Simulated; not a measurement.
Reaction (redistribution): `C[SiH2]Cl` + `[SiH3][Al]([SiH3])[SiH3]` → `[SiH3][SiH2]Cl` + `[CH3][Al]([SiH3])[SiH3]`

Isolated molecules relaxed with PBE0-D4/def2-TZVP; ΔE leaves out vibrations. CCSD(T)/CBS is the MP2 limit (def2-TZVPP, def2-QZVPP) plus CCSD(T) − MP2 in def2-TZVPP, frozen cores. Functionals use def2-TZVPP. B3LYP here is the variant with VWN-RPA as its local correlation; programs differ in this. HSE06 is defined as in plane-wave codes.

```json
{"level": "LDA (SPW92)", "ΔE (kJ/mol)": "18.5", "difference from CCSD(T)/CBS": "0.3"}
{"level": "PBE-D4", "ΔE (kJ/mol)": "17.6", "difference from CCSD(T)/CBS": "-0.6"}
{"level": "revPBE-D4", "ΔE (kJ/mol)": "18.0", "difference from CCSD(T)/CBS": "-0.2"}
{"level": "BLYP-D4", "ΔE (kJ/mol)": "14.4", "difference from CCSD(T)/CBS": "-3.8"}
{"level": "r2SCAN-D4", "ΔE (kJ/mol)": "18.2", "difference from CCSD(T)/CBS": "0.0"}
{"level": "B97M-V", "ΔE (kJ/mol)": "17.8", "difference from CCSD(T)/CBS": "-0.4"}
{"level": "PBE0-D4", "ΔE (kJ/mol)": "19.5", "difference from CCSD(T)/CBS": "1.3"}
{"level": "B3LYP-D4", "ΔE (kJ/mol)": "16.1", "difference from CCSD(T)/CBS": "-2.1"}
{"level": "r2SCANh-D4", "ΔE (kJ/mol)": "18.7", "difference from CCSD(T)/CBS": "0.5"}
{"level": "r2SCAN0-D4", "ΔE (kJ/mol)": "19.6", "difference from CCSD(T)/CBS": "1.4"}
{"level": "HSE06-D4", "ΔE (kJ/mol)": "19.6", "difference from CCSD(T)/CBS": "1.4"}
{"level": "BHLYP-D4", "ΔE (kJ/mol)": "18.1", "difference from CCSD(T)/CBS": "-0.1"}
{"level": "CAM-B3LYP-D4", "ΔE (kJ/mol)": "16.1", "difference from CCSD(T)/CBS": "-2.1"}
{"level": "ωB97X-V", "ΔE (kJ/mol)": "17.5", "difference from CCSD(T)/CBS": "-0.7"}
{"level": "B2PLYP", "ΔE (kJ/mol)": "17.3", "difference from CCSD(T)/CBS": "-0.9"}
{"level": "PBE-QIDH", "ΔE (kJ/mol)": "20.5", "difference from CCSD(T)/CBS": "2.3"}
{"level": "revPBE", "ΔE (kJ/mol)": "17.3", "difference from CCSD(T)/CBS": "-0.9"}
{"level": "BLYP", "ΔE (kJ/mol)": "14.3", "difference from CCSD(T)/CBS": "-3.9"}
{"level": "r2SCAN", "ΔE (kJ/mol)": "18.1", "difference from CCSD(T)/CBS": "-0.1"}
{"level": "PBE0", "ΔE (kJ/mol)": "19.5", "difference from CCSD(T)/CBS": "1.3"}
{"level": "B3LYP", "ΔE (kJ/mol)": "16.1", "difference from CCSD(T)/CBS": "-2.1"}
{"level": "r2SCANh", "ΔE (kJ/mol)": "18.7", "difference from CCSD(T)/CBS": "0.5"}
{"level": "r2SCAN0", "ΔE (kJ/mol)": "19.5", "difference from CCSD(T)/CBS": "1.3"}
{"level": "HSE06", "ΔE (kJ/mol)": "19.6", "difference from CCSD(T)/CBS": "1.4"}
{"level": "BHLYP", "ΔE (kJ/mol)": "18.2", "difference from CCSD(T)/CBS": "0.0"}
{"level": "CAM-B3LYP", "ΔE (kJ/mol)": "16.0", "difference from CCSD(T)/CBS": "-2.2"}
{"level": "LC-ωPBE", "ΔE (kJ/mol)": "17.8", "difference from CCSD(T)/CBS": "-0.4"}
{"level": "HF/def2-SVP", "ΔE (kJ/mol)": "22.7", "difference from CCSD(T)/CBS": "4.5"}
{"level": "MP2/def2-SVP", "ΔE (kJ/mol)": "20.8", "difference from CCSD(T)/CBS": "2.6"}
{"level": "CCSD(T)/def2-SVP", "ΔE (kJ/mol)": "21.6", "difference from CCSD(T)/CBS": "3.4"}
{"level": "HF/def2-TZVPP", "ΔE (kJ/mol)": "21.1", "difference from CCSD(T)/CBS": "2.9"}
{"level": "MP2/def2-TZVPP", "ΔE (kJ/mol)": "18.9", "difference from CCSD(T)/CBS": "0.7"}
{"level": "SCS-MP2/def2-TZVPP", "ΔE (kJ/mol)": "18.9", "difference from CCSD(T)/CBS": "0.7"}
{"level": "CCSD/def2-TZVPP", "ΔE (kJ/mol)": "20.2", "difference from CCSD(T)/CBS": "2.0"}
{"level": "CCSD(T)/def2-TZVPP", "ΔE (kJ/mol)": "20.0", "difference from CCSD(T)/CBS": "1.8"}
{"level": "MP2/def2-QZVPP", "ΔE (kJ/mol)": "17.8", "difference from CCSD(T)/CBS": "-0.4"}
{"level": "SCS-MP2/def2-QZVPP", "ΔE (kJ/mol)": "17.8", "difference from CCSD(T)/CBS": "-0.4"}
{"level": "HF/CBS(def2)", "ΔE (kJ/mol)": "20.7", "difference from CCSD(T)/CBS": "2.5"}
{"level": "MP2/CBS(def2)", "ΔE (kJ/mol)": "17.1", "difference from CCSD(T)/CBS": "-1.1"}
{"level": "CCSD/CBS(def2)", "ΔE (kJ/mol)": "18.4", "difference from CCSD(T)/CBS": "0.2"}
{"level": "CCSD(T)/CBS", "ΔE (kJ/mol)": "18.2", "difference from CCSD(T)/CBS": "0"}
```

Largest T1 diagnostic among the species: 0.014.

At CCSD(T), def2-SVP lies +3.4 kJ/mol from the extrapolated value and def2-TZVPP +1.8 kJ/mol. Leaving LDA and LC-ωPBE aside and taking each functional with its dispersion term where it has one, the values spread over 6.1 kJ/mol, from BLYP-D4 to PBE-QIDH. From BLYP to BHLYP (50 % exact exchange), in def2-TZVPP and without D4, ΔE moves by +3.9 kJ/mol.

CCSD(T)/CBS has its own doubt, a few kJ/mol and more with outer-core shells, so smaller differences from it don't rank the levels.

Wall-clock times of runs on species here (8 to 13 atoms): revPBE-D4/def2-TZVPP single point (4 runs), 1.8 to 2.2 s each on 2 to 4 threads, plus one NVIDIA H100 GPU for one of the runs; PBE0-D4/def2-TZVPP single point (4 runs), 2.5 to 3.4 s each on 2 to 4 threads, plus one NVIDIA H100 GPU for one of the runs; BHLYP-D4/def2-TZVPP single point (4 runs), 2.5 to 3.5 s each on 2 to 4 threads, plus one NVIDIA H100 GPU for one of the runs; r2SCAN0-D4/def2-TZVPP single point (4 runs), 3.2 to 5.5 s each on 2 to 4 threads, plus one NVIDIA H100 GPU for one of the runs; B97M-V/def2-TZVPP single point (4 runs), 2.1 to 9.5 s each on 2 to 4 threads, plus one NVIDIA H100 GPU for one of the runs; PBE0-D4/def2-TZVP vibrational analysis (4 runs), 69 s to 2.8 min each on 2 to 4 threads, plus one NVIDIA H100 GPU for one of the runs. They ran on AMD EPYC 7R13 or Arm Neoverse V2 (where recorded). Some hosts and some GPUs were shared, and the program was a development build.
